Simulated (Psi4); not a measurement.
Conformational energy of C₇H₁₀SSi, SMILES c1([SiH2]CS)ccccc1. Scanned: dihedral H10–S1–C2–Si3; all other coordinates were relaxed at GFN2-xTB. Points at φ and −φ are mirror images.

Geometry of the scan point at 0° (Å):
```
19

S     -4.3301    -0.5994     0.1297
C     -2.5412    -0.7865     0.4537
Si    -1.7902     0.7380     1.3081
C      0.0490     0.4629     1.6009
C      0.7868     1.4648     2.2257
C      2.1400     1.3160     2.4643
C      2.7861     0.1526     2.0790
C      2.0698    -0.8552     1.4566
C      0.7153    -0.6990     1.2212
H     -4.5049     0.6188     0.6359
H     -2.0799    -0.9799    -0.5137
H     -2.4384    -1.6852     1.0600
H     -2.4962     0.9419     2.5813
H     -2.0112     1.9034     0.4397
H      0.2866     2.3738     2.5276
H      2.6935     2.1063     2.9507
H      3.8436     0.0325     2.2637
H      2.5680    -1.7650     1.1538
H      0.1678    -1.4935     0.7343
```

Method: PBE-D3(BJ)/def2-SVP // GFN2-xTB (Psi4).

Scanned values (°): -165, -150, -135, -120, -105, -90, -75, -60, -45, -30, -15, 0, 15, 30, 45, 60, 75, 90, 105, 120, 135, 150, 165, 180.

### Question
Locate the minima and the barriers on this grid.

### Answer
Lower than their neighbours: -60° (0.0 mEh), 60° (0.0 mEh), 180° (2.0 mEh). Higher than their neighbours: -120° (3.1 mEh), 0° (1.9 mEh), 120° (3.1 mEh). The whole profile spans 3.1 mEh.
